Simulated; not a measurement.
Reactions of `O[SiH](O)C=C[SiH2]F`.

Isolated molecules relaxed with PBE0-D4/def2-TZVP; ΔE leaves out vibrations. CBS: MP2 limit from def2 TZ/QZ plus the TZ coupled-cluster correction, frozen cores. This one scheme is used for every species. Double bonds are as drawn, so ΔE can hold a change between cis and trans. Functionals use def2-TZVPP. B3LYP here is the variant with VWN-RPA as its local correlation; programs differ in this. For Ga, Ge outer-core shells are correlated without core-valence functions, which leaves a few kJ/mol of doubt a bond. Scalar relativity is left out up to krypton. One conformer a species, not always the lowest.

```csv
reaction,B3LYP-D4 (kJ/mol),CCSD(T)/CBS(def2) (kJ/mol)
`O[SiH](O)/C=C\[SiH2]F` + `SS` → `F[SiH2]SS` + `C=C[SiH](O)O`,-55,-60
`O[SiH](O)/C=C\[SiH2]F` + GeH₄ → `O[SiH](O)/C=[CH]\[GeH3]` + `F[SiH3]`,30,26
`O[SiH](O)/C=C\[SiH2]F` + `BC(=C)S` → `BC(=C)S[SiH2]F` + `C=C[SiH](O)O`,-53,-56
`O[SiH](O)/C=C\[SiH2]F` + `C#CNC` → `C#CN(C)[SiH2]F` + `C=C[SiH](O)O`,-64,-68
`O[SiH](O)/C=C\[SiH2]F` + `CN[SiH3]` → `CN([SiH3])[SiH2]F` + `C=C[SiH](O)O`,-73,-77
`O[SiH](O)/C=C\[SiH2]F` + `[BH2][GaH][CH3]` → `[BH2][GaH][CH2][SiH2]F` + `C=C[SiH](O)O`,-16,-20
`O[SiH](O)/C=C\[SiH2]F` + `F[SiH](F)[GeH3]` → `F[SiH2][SiH](F)F` + `O[SiH](O)/C=[CH]\[GeH3]`,55,55
```

Largest T1 diagnostic: 0.013, for `[BH2][GaH][CH2][SiH2]F`.

Wall-clock times of runs on species here (4 to 14 atoms): PBE0-D4/def2-TZVPP single point (17 runs), 0.55 to 5.5 s each on 2 to 4 threads, plus one NVIDIA H100 GPU for 2 of the runs; PBE0-D4/def2-TZVP vibrational analysis (11 runs), 7.5 s to 2.8 min each on 2 to 4 threads. They ran on various AMD EPYC, Arm Neoverse and Intel Xeon processors (where recorded). Some hosts and some GPUs were shared, and the program was a development build.
